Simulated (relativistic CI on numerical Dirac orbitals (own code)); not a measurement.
# Radial parameters of Og XCI

Calculated at this level of theory: Dirac-Coulomb-Breit CI, KLI orbitals optimised for each configuration, model QED, unscaled Slater integrals (own radial code, finite nucleus).

Slater integrals F^k, G^k are unscaled and averaged over j, outside the closed core [Ne] 3s2; ζ comes from projecting the Hamiltonian with its Breit term on Σ l·s of the shell.

- 3p⁶3d⁹4s: ζ(3d) = 1.9489e+06, G^2(3d,4s) = 141480 cm⁻¹; <r>(3d) = 0.09756, <r^2>(3d) = 0.01106, <r>(4s) = 0.1892, <r^2>(4s) = 0.04066 (bohr units).
- 3p⁶3d⁹4p: ζ(3d) = 1.9498e+06, F^2(3d,4p) = 376450, G^1(3d,4p) = 123700, G^3(3d,4p) = 125200, ζ(4p) = 7.3624e+06 cm⁻¹; <r>(3d) = 0.09754, <r^2>(3d) = 0.01106, <r>(4p) = 0.2048, <r^2>(4p) = 0.04817 (bohr units).
- 3p⁶3d⁹4d: ζ(3d) = 1.9496e+06, F^2(3d,4d) = 387050, F^4(3d,4d) = 200950, G^0(3d,4d) = 119140, G^2(3d,4d) = 155710, G^4(3d,4d) = 124160, ζ(4d) = 745690 cm⁻¹; <r>(3d) = 0.09755, <r^2>(3d) = 0.01106, <r>(4d) = 0.2067, <r^2>(4d) = 0.04913 (bohr units).

Averages of the first 10 configurations, taken without configuration mixing, which lowers the lowest level and can move excited configurations by several eV; other configurations of the list can lie among them:

| Configuration | Parity | States | Average energy above the lowest level (eV) |
| --- | --- | --- | --- |
| 3p⁶3d¹⁰ | even | 1 | 1.3 |
| 3p⁶3d⁹4s | even | 20 | 4478.1 |
| 3p⁶3d⁹4p | odd | 60 | 5604.6 |
| 3p⁶3d⁹4d | even | 100 | 6501.1 |
| 3p⁶3d⁸4s² | even | 45 | 9013.4 |
| 3p⁵3d¹⁰4s | odd | 12 | 6831.3 |
| 3p⁶3d⁹4f | odd | 140 | 6933.9 |
| 3p⁶3d⁸4s4p | odd | 540 | 10130.1 |
| 3p⁵3d¹⁰4p | even | 36 | 7958.4 |
| 3p⁶3d⁸4s4d | even | 900 | 11033.2 |

The run behind this took 1.8 s on one thread (processor not recorded).
